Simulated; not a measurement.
Consider the ligand exchange at a B–N bond: `BN[SiH3]` + `BNC` → `BN(B)C` + `N[SiH3]`.

Isolated molecules relaxed with PBE0-D4/def2-TZVP; ΔE leaves out vibrations. CBS: MP2 limit from def2 TZ/QZ plus the TZ coupled-cluster correction, frozen cores. This one scheme is used for every species.

```
   species  SCS-MP2/def2-TZVPP energy (Eh)
`BN[SiH3]`                      -372.11648
     `BNC`                      -121.07424
  `BN(B)C`                      -146.46159
 `N[SiH3]`                      -346.71306
```

(1) Work out ΔE.

(2) What do rigid-rotor, harmonic-oscillator terms from PBE0-D4/def2-TZVP frequencies (298.15 K, 1 bar) make of the CCSD(T)/CBS value? (Estimate.)

Largest T1 diagnostic among the species: 0.012.

Answers

(1) ΔE = (-146.46159) + (-346.71306) − (-372.11648) − (-121.07424) = 0.01607 Eh = +42.2 kJ/mol. CCSD(T)/CBS gives +43.1 kJ/mol.

(2) The calculation gave: ΔZPE = -5.2 kJ/mol, ΔH = +39.2 kJ/mol, ΔS = 10 J/(mol·K), ΔG = +36.3 kJ/mol. Modes under 50 cm⁻¹ make the entropy rough.

From BLYP to BHLYP (50 % exact exchange), in def2-TZVPP and without D4, ΔE moves by −7.6 kJ/mol. At CCSD(T), def2-SVP lies +15.0 kJ/mol from the extrapolated value and def2-TZVPP +1.7 kJ/mol.

Wall-clock times of runs on species here (7 to 11 atoms): CCSD(T)/def2-SVP single point (4 runs), 0.3 to 2.6 s each; PBE0-D4/def2-TZVP vibrational analysis (4 runs), 15 s to 1.9 min each. They ran on 2 to 4 threads of AMD EPYC 7R13 or Arm Neoverse V2. The hosts were shared, and the program was a development build.
